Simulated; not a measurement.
Ionisation ladder of terbium, from Tb XXIII to Tb XLIV. Each ion is in the ground configuration listed by NIST, and IE = E(next ion) - E(this ion). Method: scalar-relativistic Kohn-Sham, LDA (Slater exchange, VWN5 correlation), spin-polarised, spherical densities, finite nucleus; open shells are filled with parallel spins first (spin-orbit coupling, left out, can overturn this in heavy ions); Fermi nuclear charge, rms radius 5.06 fm; computed with a radial shooting solver on a logarithmic mesh with Libxc functionals.

species,configuration,E (hartree),"IE, Delta-SCF (eV)",-e(HOMO) (eV),HOMO,<r> HOMO (bohr),"IE, NIST (eV)",kind,error (eV)
Tb XXIII,[Kr] 4d7,-11501.1718,734.02,714.52,4d down,0.548,732,theory,+2.0
Tb XXIV,[Kr] 4d6,-11474.1970,773.93,754.22,4d down,0.542,772,theory,+1.9
Tb XXV,[Kr] 4d5,-11445.7556,824.33,803.92,4d up,0.536,816,theory,+8.3
Tb XXVI,[Kr] 4d4,-11415.4618,866.17,845.51,4d up,0.530,866,theory,+0.2
Tb XXVII,[Kr] 4d3,-11383.6307,908.51,887.61,4d up,0.525,909,theory,-0.5
Tb XXVIII,[Kr] 4d2,-11350.2437,951.31,930.19,4d up,0.520,954,theory,-2.7
Tb XXIX,[Kr] 4d1,-11315.2837,994.53,973.22,4d up,0.514,997,theory,-2.5
Tb XXX,[Kr],-11278.7356,1180.8,1159.4,4p,0.506,1165,theory,+15.8
Tb XXXI,[Ar] 3d10 4s2 4p5,-11235.3438,1224.5,1203.2,4p down,0.502,1208,theory,+16.5
Tb XXXII,[Ar] 3d10 4s2 4p4,-11190.3435,1268.0,1246.9,4p down,0.499,1256,theory,+12.0
Tb XXXIII,[Ar] 3d10 4s2 4p3,-11143.7462,1322.9,1300.9,4p up,0.495,1301,theory,+21.9
Tb XXXIV,[Ar] 3d10 4s2 4p2,-11095.1307,1368.1,1346.1,4p up,0.491,1393,theory,-24.9
Tb XXXV,[Ar] 3d10 4s2 4p1,-11044.8554,1412.8,1391.1,4p up,0.488,1443,theory,-30.2
Tb XXXVI,[Ar] 3d10 4s2,-10992.9348,1567.7,1546.5,4s,0.475,1559,theory,+8.7
Tb XXXVII,[Ar] 3d10 4s1,-10935.3246,1617.9,1596.7,4s up,0.472,1610,semi-emp.,+7.5
Tb XXXVIII,[Ar] 3d10,-10875.8696,2764.3,2713.1,3d,0.210,2750,theory,+14.3
Tb XXXIX,[Ar] 3d9,-10774.2851,2869.8,2818.0,3d down,0.208,2852,theory,+17.8
Tb XL,[Ar] 3d8,-10668.8228,2976.4,2924.1,3d down,0.206,2961,theory,+15.4
Tb XLI,[Ar] 3d7,-10559.4415,3084.1,3031.3,3d down,0.204,3078,theory,+6.1
Tb XLII,[Ar] 3d6,-10446.1038,3192.6,3139.5,3d down,0.202,3189,theory,+3.6
Tb XLIII,[Ar] 3d5,-10328.7790,3332.4,3277.3,3d up,0.200,3300,theory,+32.4
Tb XLIV,[Ar] 3d4,-10206.3158,3446.0,3390.3,3d up,0.198,3458,theory,-12.0

Reference values: NIST Atomic Spectra Database (exp. = measured, semi-emp. = semi-empirical, theory = theoretical value adopted there). Errors are taken from the NIST values before rounding. The ionisation energy per charge of the ion left behind rises most, in proportion, at Tb XXXVIII ([Ar] 3d10), from 43.726 to 72.744 eV. Open shells are spherical and high-spin; term and fine-structure splittings are not resolved. Spin-orbit splitting is averaged out at the scalar-relativistic level.

Time and hardware: 23 timed runs behind this took 0.11 to 0.17 s of wall time each (median 0.14 s), on one thread (processor not recorded).
